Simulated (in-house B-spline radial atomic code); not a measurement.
Results of a calculation; reference values are marked as such.
# Extrapolating the RPA correlation energy in partial waves: Lv⁺

All-electron RPA on r2SCAN orbitals from a B-spline radial code for spherical atoms, scalar-relativistic (spin-free one-electron X2C), finite nucleus, configuration [Rn] 5f14 6d10 7s2 7p3, highest spin. The configuration is carried over from the isoelectronic series. Without the two-electron picture change, the correlation of inner shells comes somewhat too large for so heavy an element. Spin-orbit coupling, left out, splits p levels strongly here. With empty states up to angular momentum L the sums are:

| L | E_c(L) (hartree) |
| --- | --- |
| 5 | -9.330026 |
| 6 | -10.076757 |
| 7 | -10.485645 |

For large l each further wave adds A/(l + 1/2)⁴, because the basis must build the cusp where two electrons meet.

**Question.** Estimate the limit from L = 6 and L = 7.

**Answer.** Wave 7 adds -0.408888, against a sum of (l + 1/2)⁻⁴ of 3.16049e-04, so A = -1293.7. The sum over l > 7 is ζ(4, 8.5) = 6.4602e-04, close to 1/(3 × 8³) = 6.5104e-04. The tail is -0.835791 and the limit -11.32144 hartree.

**Question.** How good is the estimate?

**Answer.** A run to L = 11 sums to -11.00782 and extrapolates to -11.19614 hartree, 21.61 millihartree from the run before, so it has not settled and is itself too deep. The estimate differs from that by -125.30 millihartree, while the bare sum at L = 7 misses 710.5 millihartree (6.3 %).

Cost: 7 timed runs behind this needed 7.9 to 16 s of wall time each (median 12 s), on one thread (processor not recorded).
